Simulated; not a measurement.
Isolated molecules relaxed with PBE0-D4/def2-TZVP; ΔE leaves out vibrations. CCSD(T)/CBS adds triple-zeta CCSD(T) − MP2 to the extrapolated MP2 energy (def2 sets, frozen cores). For Br outer-core shells are correlated without core-valence functions, which leaves a few kJ/mol of doubt a bond. Scalar relativity is left out up to krypton. Each species was taken in one conformer, which may not be the lowest.

Consider the substitution at a C–C bond: `C[C@H]1C[C@@H]1C` + `CB(O)Br` → `COB(C)Br` + `CC1CC1`.

`C[C@H]1C[C@@H]1C`:

Z-matrix (Å, degrees):
```
C
C 1 1.501
H 1 1.094 2 110.7
H 1 1.094 2 111.4 3 -119.8
H 1 1.094 2 111.5 3 119.7
C 2 1.501 1 120.2 3 -35.9
C 2 1.497 1 120.7 3 35.1
H 2 1.087 1 114.8 3 179.8
H 6 1.084 2 118.4 1 -142.5
H 6 1.084 2 117.6 1 1.8
C 7 1.501 2 120.7 1 141.2
H 7 1.087 2 114.9 1 -3.4
H 11 1.094 7 111.5 2 -84.6
H 11 1.094 7 111.5 2 154.8
H 11 1.094 7 110.7 2 35.2
```

`CB(O)Br`:

```xyz
8

C     0.086   -0.386    0.974
B    -0.110    0.202   -0.451
O     0.877    0.204   -1.365
Br   -1.835    0.970   -0.958
H     1.094   -0.781    1.114
H    -0.104    0.379    1.732
H    -0.637   -1.184    1.161
H     0.628    0.597   -2.206
```

`COB(C)Br`:

Z-matrix (Å, degrees):
```
C
O 1 1.413
H 1 1.091 2 108.5
H 1 1.091 2 108.2 3 118.1
H 1 1.091 2 111.7 3 -121.0
B 2 1.336 1 127.9 3 115.8
Br 6 1.959 2 120.7 1 0.2
C 6 1.558 2 121.0 1 -179.7
H 8 1.094 6 110.6 2 -123.1
H 8 1.091 6 111.8 2 -1.4
H 8 1.094 6 110.4 2 119.8
```

`CC1CC1`:

Cartesian coordinates in Å:
```
C 0.088 0.102 1.462
C 0.100 -0.526 0.099
C 0.645 0.233 -1.071
C -0.829 -0.028 -0.964
H -0.689 -0.334 2.096
H 1.048 -0.028 1.970
H -0.107 1.176 1.391
H 0.288 -1.595 0.091
H 1.207 -0.306 -1.824
H 0.993 1.244 -0.892
H -1.472 0.808 -0.714
H -1.272 -0.744 -1.645
```

```tsv
species	CCSD(T)/CBS(def2) energy (Eh)
`C[C@H]1C[C@@H]1C`	-196.26110
`CB(O)Br`	-2713.85644
`COB(C)Br`	-2753.09718
`CC1CC1`	-156.99741
```

Work out ΔE.

ΔE = (-2753.09718) + (-156.99741) − (-196.26110) − (-2713.85644) = 0.02295 Eh = +60.3 kJ/mol.

Largest T1 diagnostic among the species: 0.011.

In def2-TZVPP, CCSD(T) changes the Hartree–Fock value by +7.1 kJ/mol (the triples alone add +0.1 kJ/mol) and MP2 changes it by +12.0 kJ/mol.

Wall times of runs on species here (8 to 15 atoms): PBE0-D4/def2-TZVPP single point (4 runs), 2.4 to 5.5 s each; PBE0-D4/def2-TZVP relaxation (4 runs), 20 to 38 s each; PBE0-D4/def2-TZVP vibrational analysis (3 runs), 96 s to 5.1 min each; CCSD(T)/def2-TZVPP single point (4 runs), 67 s to 20 min each. They ran on 2 to 4 threads of Arm Neoverse N1 or Arm Neoverse V1 (where recorded). Some hosts were shared, so the times are rough. The program was a development build.
